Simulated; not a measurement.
Values are calculated unless marked as measured or tabulated.
Ca, 20 electrons, occupied as [Ar] 4s2 (the NIST ground configuration).

Level of theory: non-relativistic Kohn-Sham, PBE, spin-polarised, spherical densities, point nucleus (a radial shooting solver on a logarithmic mesh with Libxc functionals).

Energy parts (eV):
total: -18431.600
kinetic: 18413.176
electron-nucleus: -43635.809
Hartree: 7764.994
exchange-correlation: -973.961

Orbitals (lengths in bohr, moments of r in powers of bohr; r(90%) holds 90 % of the orbital's charge):
1s: occ. 2; eigenvalue (eV) -3927.949; r(90%) 0.138
2s: occ. 2; eigenvalue (eV) -410.6676; r(90%) 0.571
2p: occ. 6; eigenvalue (eV) -334.4558; r(90%) 0.542
3s: occ. 2; eigenvalue (eV) -46.6862; r(90%) 1.74
3p: occ. 6; eigenvalue (eV) -28.0590; r(90%) 1.97
4s: occ. 2; eigenvalue (eV) -3.7533; r(90%) 6.04

The highest occupied level is 4s at -3.753 eV. The density falls to 0.001 e/bohr^3 at r = 5.09 bohr. Summed over all electrons, <r^2> = 53.09 bohr^2, which gives a Langevin (diamagnetic) susceptibility term of -42 x 10^-6 cm^3/mol.

The calculation behind this took 0.22 s (wall time) on one thread (processor not recorded).
